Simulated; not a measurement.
Redistribution: C2H9ClSi2 + Si(CH3)3Cl → CH6Cl2Si2 + Si(CH3)4

Species: C2H9ClSi2 `C[SiH2]C[SiH2]Cl`, singlet; Si(CH3)3Cl (chlorotrimethylsilane), singlet; CH6Cl2Si2 `Cl[SiH2]C[SiH2]Cl`, singlet; Si(CH3)4 (tetramethylsilane), singlet. The partners trade CH3 for Cl; both sit on Si, so the bond types are kept.

Shapes, held fixed at every level: PBE0-D4/def2-TZVP. Flexible molecules stand in one conformer, not always the lowest. Programs: an electronic-structure code. Electronic energies: no zero-point or thermal term.

Question: Estimate ΔE of this reaction.

Answer: The highest level, CCSD(T)/CBS estimate, gives ΔE = +17.4 kJ/mol; the levels span +17.1 to +19.1. The column of differences is taken from that level and isn't an error. No measured value is set beside it here. The CBS estimate extrapolates MP2 from def2-TZVPP and def2-QZVPP and adds CCSD(T) − MP2 in the triple-zeta set, cores frozen.

```csv
level,kind,ΔE (kJ/mol),less CCSD(T)/CBS estimate
r2SCAN-D4/def2-TZVPP,meta-GGA,+19.1,+1.7
PBE0-D4/def2-TZVPP,global hybrid,+18.8,+1.4
wB97M-V/def2-TZVPP,range-separated hybrid,+18.7,+1.3
MP2/def2-TZVPP,perturbation theory,+17.9,+0.5
CCSD(T)/def2-TZVPP,coupled cluster or CI,+17.2,-0.2
CCSD/def2-TZVPP,coupled cluster or CI,+17.1,-0.3
CCSD(T)/CBS estimate,coupled cluster or CI,+17.4,0.0
```

Timing: 18 of the runs behind this (inputs of 11 to 17 atoms) needed 3.8 s to 16 min of wall time each (median 9 s), on 2 to 4 threads of AMD EPYC 7R13 or Arm Neoverse V1 (where recorded), plus one NVIDIA H100 GPU for 10 of the runs. Some hosts and some GPUs were shared, and the program was a development build.
